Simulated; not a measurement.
Species: S2+. Configuration: [He] 2s2 2p5.75 3s2 3p2 3d0.25 (fractional occupations, a model configuration). Calculated with a radial shooting solver on a logarithmic mesh with Libxc functionals: non-relativistic Kohn-Sham, AM05, spin-unpolarised, spherical densities, point nucleus.

Unscreened Slater integrals over Kohn-Sham orbitals (cm^-1).

F0(3d,3d): 87727
F2(3d,3d): 42350
F4(3d,3d): 26743
F0(3d,3p): 98777
F2(3d,3p): 47372
G1(3d,3p): 59440
G3(3d,3p): 35727
F0(3d,3s): 102480
G2(3d,3s): 44003
F0(3d,2p): 119920
F2(3d,2p): 15613
G1(3d,2p): 8915.7
G3(3d,2p): 4999.0
F0(3p,3p): 114880
F2(3p,3p): 58486
F0(3p,3s): 120450
G1(3p,3s): 80435
F0(3p,2p): 155770
F2(3p,2p): 27539
G0(3p,2p): 11135
G2(3p,2p): 11152
F0(3s,3s): 126960
F0(3s,2p): 168330
G1(3s,2p): 12958
F0(2p,2p): 458950
F2(2p,2p): 212750

Derived for the open shells (J is the average intra-shell exchange parameter used in DFT+U). 2p: J = F2/5 = 42550 cm^-1. 3p: J = F2/5 = 11700 cm^-1; in LS coupling 1D lies 6 F2/25 = 14040 cm^-1 above 3P. 3d: Racah B = F2/49 - 5 F4/441 = 561.1 cm^-1, C = 35 F4/441 = 2122 cm^-1, C/B = 3.78, F4/F2 = 0.631, J = (F2 + F4)/14 = 4935 cm^-1.

Timing: the calculation behind this needed 0.06 s of wall time on one thread (processor not recorded).
